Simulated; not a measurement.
**Ligand exchange: C5H11Br + NaCl → C5H11Cl + NaBr**

Gas-phase species: C5H11Br (1-bromopentane) `CCCCCBr`, singlet; NaCl, singlet; C5H11Cl (1-chloropentane) `CCCCCCl`, singlet; NaBr, singlet. The partners trade Br for Cl: C–Br and Na–Cl bonds give way to C–Cl and Na–Br.

Shapes, held fixed at every level: PBE0-D4/def2-TZVP. Flexible molecules stand in one conformer, not always the lowest. Programs: an electronic-structure code. Electronic energies: no zero-point or thermal term.

Q: Estimate ΔE of this reaction.

A: The highest level, CCSD(T)/def2-TZVPP, gives ΔE = -11.9 kJ/mol; the levels span -17.2 to -10.1. The column of differences is taken from that level and isn't an error. No measured value is set beside it here. Relativity is left out for Br. Outer-core shells of Br, Na are correlated, in sets that cover them unevenly. Sets without diffuse functions underbind ionic bonds of s-block metals.

```csv
level,kind,ΔE (kJ/mol),less CCSD(T)/def2-TZVPP
PBE-D4/def2-TZVPP,GGA,-13.6,-1.7
B3LYP-D4/def2-TZVPP,global hybrid,-13.9,-2.0
BHLYP-D4/def2-TZVPP,global hybrid,-17.2,-5.3
PBE0-D4/def2-TZVPP,global hybrid,-16.5,-4.6
B2PLYP/def2-TZVPP,double hybrid,-14.2,-2.3
MP2/def2-TZVPP,perturbation theory,-10.1,+1.8
CCSD(T)/def2-TZVPP,coupled cluster or CI,-11.9,0.0
```

Run times: 26 timed runs behind this (inputs of 2 to 17 atoms) took 0.4 to 25 s of wall time each (median 2.8 s), on 2 threads of AMD EPYC 7R13 (where recorded), plus one NVIDIA H100 GPU for 12 of the runs. Some hosts and some GPUs were shared with other jobs. The program was a development build.
